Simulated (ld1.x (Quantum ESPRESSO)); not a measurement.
# Pseudopotential generation for hafnium (Hf): PAW, PBE, scalar-relativistic.

ld1.x (Quantum ESPRESSO) 7.5 input, shortened:

```
&input
   title='Hf', zed=72., rel=1, dft='PBE', iswitch=3,
   config='[Xe] 4f14 5d2 6s2 6p0'
 /
 &inputp
   pseudotype=3, lpaw=.true., tm=.true., lloc=-1, rcloc=1.75,
   nlcc=.true., new_core_ps=.true., rcore=1.90,
   which_augfun='PSQ', rmatch_augfun_nc=.true.
 /
6
5S  1  0   2.00   0.00  1.85  2.15  0.0
6S  2  0   2.00   0.00  1.85  2.15  0.0
5P  2  1   6.00   0.00  2.00  2.50  0.0
6P  3  1   0.00   0.00  2.00  2.50  0.0
5D  3  2   2.00   0.00  2.00  2.20  0.0
5D  3  2   0.00   3.10  2.00  2.20  0.0
 &test
   configts(1)='5s2 5p6 5d2 6s2 6p0'
 /
```

Calculated quality:

| Property | Result |
| --- | --- |
| Configuration tests | test run stopped at test 2 of 7 (negative rho) |
| Lowest eigenvalue of the overlap operator | -0.48 (p channel); it is negative, so in a basis up to 400 Ry S is not positive definite and the file is unfit for use |
| Density cutoff estimated by the generator | 108 Ry |

The ghost test of this file was not conclusive. Its overlap operator is not positive definite in a basis up to 400 Ry (lowest eigenvalue p -0.48, d -0.21), so the file is unfit for use: the generalised eigenproblem breaks down once the basis is large enough, and its test numbers describe a broken file.

Generation and tests took about 2.8 s on one core of a shared server CPU.
